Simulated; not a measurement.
The gradient vanishes at this geometry of F2H2OSi2 (point group C1).

```xyz
7

O      2.1086    -0.2320     0.1164
F     -1.8076     0.1486     1.2598
F     -0.3078     1.3719    -0.4300
Si    -0.9301    -0.0730    -0.0608
Si     1.0532    -1.4690     0.3945
H      1.7788     0.6401    -0.1296
H     -1.8952    -0.3865    -1.1504
```
Charge 0, spin multiplicity 1.

Q: Is this stationary point a minimum or a saddle point for PBE0/def2-TZVP, restricted? Give the evidence from the Hessian.

A: Minimum. Vibrational wavenumbers (cm⁻¹): 59, 120, 156, 291, 305, 377 (the lowest ones). Another start of this set ends 25.3 kcal/mol lower at this level (F[Si]1(F)O[SiH2]1; Cs).
